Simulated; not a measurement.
Cu+, configuration [Ne] 3s1.75 3p6 3d10 4d0.25 (fractional occupations, a model configuration).

All-electron calculation, Dirac Kohn-Sham, RPBE, spin-unpolarised, spherical densities, finite nucleus; open shells are shared between the two j in proportion to 2j + 1; Fermi nuclear charge, rms radius 3.8823 fm. Program: a radial shooting solver on a logarithmic mesh with Libxc functionals.

Energy parts (eV):
| part | energy |
|---|---|
| total | -44999.110 |
| kinetic | 45777.649 |
| electron-nucleus | -108152.752 |
| Hartree | 19212.805 |
| exchange-correlation | -1836.813 |

Orbitals (lengths in bohr, moments of r in powers of bohr; r(max) is where P^2 peaks; r(90%) holds 90 % of the orbital's charge):
| orbital | occ. | eigenvalue (eV) | <1/r> | r(max) | r(90%) |
|---|---|---|---|---|---|
| 1s1/2 | 2 | -8862.518 | 29.16 | 0.03410 | 0.0931 |
| 2s1/2 | 2 | -1073.876 | 6.362 | 0.1966 | 0.364 |
| 2p1/2 | 2 | -941.9767 | 6.315 | 0.1563 | 0.334 |
| 2p3/2 | 4 | -921.4732 | 6.174 | 0.1591 | 0.339 |
| 3s1/2 | 1.75 | -126.3537 | 2.002 | 0.6136 | 1.07 |
| 3p1/2 | 2 | -85.4628 | 1.867 | 0.6146 | 1.15 |
| 3p3/2 | 4 | -82.8867 | 1.833 | 0.6226 | 1.16 |
| 3d3/2 | 4 | -16.4441 | 1.413 | 0.6009 | 1.74 |
| 3d5/2 | 6 | -16.1630 | 1.402 | 0.6040 | 1.76 |
| 4s1/2 | 0 | -13.2093 | 0.5050 | 2.102 | 3.89 |
| 4p1/2 | 0 | -7.8126 | 0.3764 | 2.771 | 5.19 |
| 4p3/2 | 0 | -7.7190 | 0.3716 | 2.810 | 5.24 |
| 4d3/2 | 0.1 | -3.0366 | 0.1869 | 5.826 | 10.2 |
| 4d5/2 | 0.15 | -3.0316 | 0.1868 | 5.840 | 10.3 |

The highest occupied level is 4d5/2 at -3.032 eV. The configuration is held as typed, so some empty levels lie below it. The density falls to 0.001 e/bohr^3 at r = 3.28 bohr. The electron density at the nucleus is 2.217e+04 e/bohr^3. Summed over all electrons, <r^2> = 31.74 bohr^2, which gives a Langevin (diamagnetic) susceptibility term of -25.1 x 10^-6 cm^3/mol.

Cost: the run behind this needed 0.13 s on one thread (processor not recorded).
